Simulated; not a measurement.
Reactions of C$_{3}$H$_{6}$SSi (`C=CC([SiH3])=S`).

Computed with an electronic-structure code on PBE0-D4/def2-TZVP structures; ΔE is electronic, products minus reactants. CCSD(T)/CBS is the MP2 limit (def2-TZVPP, def2-QZVPP) plus CCSD(T) − MP2 in def2-TZVPP, frozen cores. This one scheme is used for every species. Functionals use def2-TZVPP. For Ge, Se outer-core shells are correlated without core-valence functions, which leaves a few kJ/mol of doubt a bond. Scalar relativity is left out up to krypton. One conformer a species, not always the lowest.

| reaction | CCSD(T)/CBS(def2) (kcal/mol) |
| --- | --- |
| `C=CC([SiH3])=S` + H₂ → `C=CC=S` + SiH₄ | ? |
| `C=CC([SiH3])=S` + `O[Si](Cl)(Cl)Cl` → `C=CO[Si](Cl)(Cl)Cl` + `[SiH3]C=S` | 15.6 |
| `C=CC([SiH3])=S` + `[CH3][Al]([OH])[SiH3]` → `[CH3][Al]([SiH3])[O][SiH3]` + `C=CC=S` | -29.9 |
| `C=CC([SiH3])=S` + `F[Si](F)(F)[SeH]` → `C=C[Se][Si](F)(F)F` + `[SiH3]C=S` | 8.7 |
| `C=CC([SiH3])=S` + `CN[SiH2]N` → `CN[SiH](N)[SiH3]` + `C=CC=S` | -2.3 |
| `C=CC([SiH3])=S` + H₂O → `C=CC(O)=S` + SiH₄ | -0.3 |
| `C=CC([SiH3])=S` → `C=C1C[SiH2]S1` | -28.9 |
| `C=CC([SiH3])=S` → `CC#CS[SiH3]` | ? |
| `C=CC([SiH3])=S` → `C=CC=S` + `[SiH2]` | ? |
| `C=CC([SiH3])=S` + GeH₄ → `[SiH3][C](=S)[GeH3]` + `C=C` | 1.5 |

Task: Fill in the missing values. (An estimate is asked.)

Result: the program gave: `C=CC([SiH3])=S` + H₂ → `C=CC=S` + SiH₄: -8.8 kcal/mol; `C=CC([SiH3])=S` → `CC#CS[SiH3]`: -3.8 kcal/mol; `C=CC([SiH3])=S` → `C=CC=S` + `[SiH2]`: +52.3 kcal/mol.

Largest T1 diagnostic: 0.018, for `C=CC(O)=S`.

Wall times of runs on species here (2 to 15 atoms): PBE0-D4/def2-TZVPP single point (21 runs), 0.05 to 9.5 s each on 2 to 4 threads, plus one NVIDIA H100 GPU for 3 of the runs; PBE0-D4/def2-TZVP vibrational analysis (14 runs), 0.15 s to 3.2 min each on 2 to 4 threads. They ran on various AMD EPYC, Arm Neoverse and Intel Xeon processors (where recorded). Some hosts and some GPUs were shared, and the program was a development build.
